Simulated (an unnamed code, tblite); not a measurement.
Cost and result up the ladder for Mg₂Al₄O₈ (the lowest singlet isomer of a short search) (14 atoms). The state is a singlet with charge 0. Geometry: PBE-D4/def2-SVP.

```xyz
14

Mg   -0.1209   -2.0468    0.4289
Mg    1.9152   -0.1208   -0.5986
Al    0.0092   -0.7087    2.6002
Al   -0.8493    0.8531    0.8312
Al    0.2725    1.9420   -1.5979
Al   -0.6910   -0.5344   -1.7562
O    -0.6456    0.8940   -2.7058
O    -0.6420    2.2724   -0.1550
O    -1.1386    0.5932    2.5713
O    -0.0821   -2.3934    2.3472
O     1.9347    1.5486   -1.4886
O     0.8708   -0.1440    1.0776
O     0.6807   -1.5803   -1.3622
O    -1.5137   -0.5750   -0.1920
```

The unnamed code on 6 threads of Intel Xeon on a shared host; xTB runs through tblite. Times are rough, summed over both states, and most runs start from the orbitals of an earlier one. PBE0-D4/def2-SVP serves as the yardstick here, not as an exact answer. The other state is a triplet.

The xTB rows come from tblite. HOMO above LUMO, or a gap near zero within one spin, warns that the state may not be the lowest or that an electron is smeared out. The structure comes from a short search, and lower isomers may exist.

xTB has no spin-polarisation term.

```csv
level,functions,wall time,vertical triplet (eV),difference from PBE0-D4/def2-SVP (eV),remarks
GFN1-xTB,76,–,2.37,-1.27,–
GFN2-xTB,86,–,1.85,-1.79,–
PBE-D4/def2-SVP,220,16 s,2.78,-0.85,gap within one spin near zero (triplet)
PBE0-D4/def2-SVP,220,26 s,3.64,0.00,–
```
